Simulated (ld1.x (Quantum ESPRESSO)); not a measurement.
Configuration tests for zirconium (TM)

* Element: Zr (Z = 40)
* Generator: ld1.x (Quantum ESPRESSO) 7.5
* Type: norm-conserving Troullier–Martins (Kleinman–Bylander form)
* Functional: BLYP
* Relativity: scalar-relativistic
* Frozen core: [Kr]
* Valence charge: 4
* Reference configuration: 4d2 5s1 5p0 (charge +1)
* Partial waves: 5s (bound): rc 2.70 bohr; 5p (bound, empty): rc 3.45 bohr; 4d (bound): rc 1.85 bohr
* Local potential: all-electron potential smoothed inside 1.65 bohr (lloc = -1)
* Core correction: a·sin(br)/r model core inside 1.70 bohr

Energies are relative to the spin-unpolarised reference configuration 4d2 5s1 5p0; without spin polarisation the order of configurations can differ from experiment.

```tsv
valence configuration	charge	ΔE all-electron (eV)	error AE − PS (meV)
4d2 5s2 5p0	0	-7.061	-0.9
4d2 5s0 5p0	+2	13.046	-10
4d1 5s0 5p0	+3	35.610	-216
4d2 5s1.5 5p0	+0.5	-4.237	-0.1
4d1 5s2 5p1	0	-4.067	-161
4d2 5s0 5p1	+1	3.757	-5.6
4d1 5s2 5p0	+1	0.429	-120
```

These tests converged, but a pseudo level misses the all-electron one widely, so the file describes the atom poorly there or has found another state: 4d1 5s0 5p0: empty 5p by 5.0 eV (a node warning on the way).

Note: ghost states, extra bound levels that the all-electron valence spectrum of the same l lacks: s at -85.5 eV, p at -28.5 eV. A true bound ghost makes a file unfit for plane-wave use.

The calculation behind this took 1.5 s of wall time on one thread (processor not recorded).
